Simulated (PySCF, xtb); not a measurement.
C2H9FOSi2, SMILES OCC[SiH2][SiH2]F.

GFN2-xTB run with xtb at its own geometry gives an orbital gap of 4.52 eV and a dipole moment of 4.14 D.

Geometry optimised at B3LYP-D3(BJ)/def2-SVP. This is a generated structure with no PubChem entry under its InChIKey; it may be hypothetical. Other conformers were not sampled.

### Question
What does ωB97X/def2-TZVP in PySCF give? (An estimate is asked for; the answer gives what the named calculation found.)

### Answer
gap 12.09 eV (levels -10.06 and 2.03 eV), dipole 4.23 D.
